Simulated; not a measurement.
A set of 12 reactions (group exchange), with CCSD(T)/CBS values in kJ/mol:

```tsv
reaction	ΔE
`[SeH][SiH]1BO1` + `NBO` → `NB(O)[SeH]` + `B1O[SiH2]1`	31.6
`C/C(O)=N\[SiH3]` + SiH₄ → `C/C([SiH3])=N\[SiH3]` + H₂O	28.3
`F[B]([ZnH])CCl` + `CCO` → `O[CH2][ZnH]` + `CB(F)CCl`	-25.6
`[CH3][AlH][SiH3]` + `CCC1C=CCC1` → `[CH3][AlH][SiH2]C` + `CC1C=CCC1`	-31.8
`N#C[Si](F)(F)F` + `OCS` → `N#CC(O)S` + `F[SiH](F)F`	38.9
`CB[SiH2]CC` + `C=CCl` → `C=C(Cl)CC` + `CB[SiH3]`	6.8
`[SiH3]C1NCS1` + `C=COC=O` → `C=COC(=O)[SiH3]` + `C1NCS1`	-6.4
`NB([SiH3])CF` + `C[S][SbH2]` → `N[B]([SiH3])[SbH2]` + `CSCF`	65.5
`[CH3][AlH][BH]S` + `[CH3][GaH2]` → `[CH3][AlH][CH2][GaH2]` + `BS`	-50.0
`C[O][GeH2][C]#N` + `BCC1CO1` → `[BH2][GeH2][O]C` + `N#CCC1CO1`	45.9
`C[N](C)[Ga]([Cl])[Cl]` + `C#N` → `N#[C][Ga]([Cl])[Cl]` + `CNC`	24.7
`C[CH2][Al]([SiH3])[Cl]` + `C=NCO` → `C=NC[SiH3]` + `C[CH2][Al]([OH])[Cl]`	-199.4
```

Program: an electronic-structure code. Geometries: PBE0-D4/def2-TZVP. ΔE: electronic, gas phase. CBS: MP2 limit from def2 TZ/QZ plus the TZ coupled-cluster correction, frozen cores. This one scheme is used for every species. Double bonds are as drawn, so ΔE can hold a change between cis and trans. Functionals use def2-TZVPP. B3LYP here is the variant with VWN-RPA as its local correlation; programs differ in this. def2 core potentials past Kr. For Ga, Ge, Sb, Se outer-core shells are correlated without core-valence functions, which leaves a few kJ/mol of doubt a bond. Scalar relativity is left out up to krypton. Each species was taken in one conformer, which may not be the lowest.

Task: Give the mean, mean absolute and largest difference (level minus CCSD(T)/CBS, kJ/mol) for: PBE-D4, ωB97X-V, ωB97M-V, r2SCAN, PBE0, B3LYP, MP2/def2-TZVPP, SCS-MP2/def2-TZVPP, CCSD(T)/def2-TZVPP, HF/def2-QZVPP, MP2/def2-QZVPP, HF/CBS(def2), MP2/CBS(def2), CCSD/CBS(def2). (Estimate.)

Result: Computed: 
```csv
level,mean,mean absolute,largest
PBE-D4,0.9,7.0,22.6
ωB97X-V,1.2,4.8,18.6
ωB97M-V,0.2,3.2,13.9
r2SCAN,-0.1,5.3,20.1
PBE0,1.0,7.6,19.9
B3LYP,0.2,6.7,18.0
MP2/def2-TZVPP,-1.9,4.6,-13.3
SCS-MP2/def2-TZVPP,-0.9,3.6,-7.8
CCSD(T)/def2-TZVPP,0.2,2.6,7.1
HF/def2-QZVPP,1.9,8.6,27.6
MP2/def2-QZVPP,-1.9,4.2,-16.2
HF/CBS(def2),1.9,8.5,27.4
MP2/CBS(def2),-2.0,4.4,-17.4
CCSD/CBS(def2),0.2,1.2,-2.6
```

The largest T1 diagnostic in the set is 0.017, for `B1O[SiH2]1` (customary mark 0.02).

CCSD(T)/CBS is a level of theory with its own doubt, and the functionals carry their triple-zeta basis error, so these figures describe this set and don't rank the functionals.

Wall times of runs on species here (3 to 19 atoms): PBE-D4/def2-TZVPP single point (48 runs), 0.25 to 6.5 s each on 2 to 4 threads, plus one NVIDIA H100 GPU for 2 of the runs; wB97X-V/def2-TZVPP single point (48 runs), 0.5 to 13 s each on 2 to 4 threads, plus one NVIDIA H100 GPU for 2 of the runs; MP2/def2-QZVPP single point (40 runs), 6.5 to 39 s each on 2 to 4 threads, plus one NVIDIA H100 GPU for 3 of the runs; PBE0-D4/def2-TZVP vibrational analysis (37 runs), 0.8 s to 3.5 min each on 2 to 4 threads, plus one NVIDIA H100 GPU for 2 of the runs. They ran on various AMD EPYC, Arm Neoverse and Intel Xeon processors (where recorded). Some hosts and some GPUs were shared, and the program was a development build.
